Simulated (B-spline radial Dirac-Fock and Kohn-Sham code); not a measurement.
# M4 emission of Th⁵⁺

System: the Th⁵⁺ ion, configuration [Xe] 4f14 5d10 6s2 6p5.

Model: a relativistic independent-particle model: LDA orbitals of the hole state, radiative multipoles to third order, Auger rates from the Coulomb interaction with a continuum orbital, Dirac-Fock energies. Program: an atomic code on a B-spline grid.

| line | multipole | energy (eV) | width (meV) | share (%) |
| --- | --- | --- | --- | --- |
| Mζ2 (M4-N2) | E1 | 2315.8 | 6.10 | 3.97 |
| M4-N3 | E1 | 2519.6 | 0.558 | 0.364 |
| Mβ (M4-N6) | E1 | 3148.5 | 145 | 94.5 |
| M4-O2 | E1 | 3258.4 | 1.38 | 0.898 |
| M4-O3 | E1 | – | 0.127 | 0.0829 |
| M4-P2 | E1 | 3473.2 | 0.236 | 0.154 |

The listed lines hold 100.0 % of the radiative rate. A dash stands for an energy that rests on an unreliable hole state. The radiative width is 0.154 eV in the length form and 0.155 eV in the velocity form; the two differ because the transition energies are not eigenvalue differences of the potential that gave the orbitals.

Values without a named source are computed, but for edge energies of neutral atoms, which are taken from tables.
